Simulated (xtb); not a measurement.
CaF$_{2}$, singlet, from a rough starting geometry (GFN-xTB shapes and energies of metal compounds can be far from the true ones).

xtb was given this input:
```
$ xtb mol.xyz --gfn 2 --opt vtight --json

# file mol.xyz
3

Ca     0.07515335    -0.02519565    -0.03441077
F     -0.23209088     1.38770019    -1.22648635
F      0.22166640    -1.43442158     1.23979122
```

Question: What does this run give for the HOMO-LUMO gap, total energy at the end of the optimisation, dipole moment?

Answer: 
```
Property                                             Value
-------------------------------------------  -------------
HOMO-LUMO gap                                      2.42 eV
total energy at the end of the optimisation  -10.029444 Ha
dipole moment                                       6.06 D
```
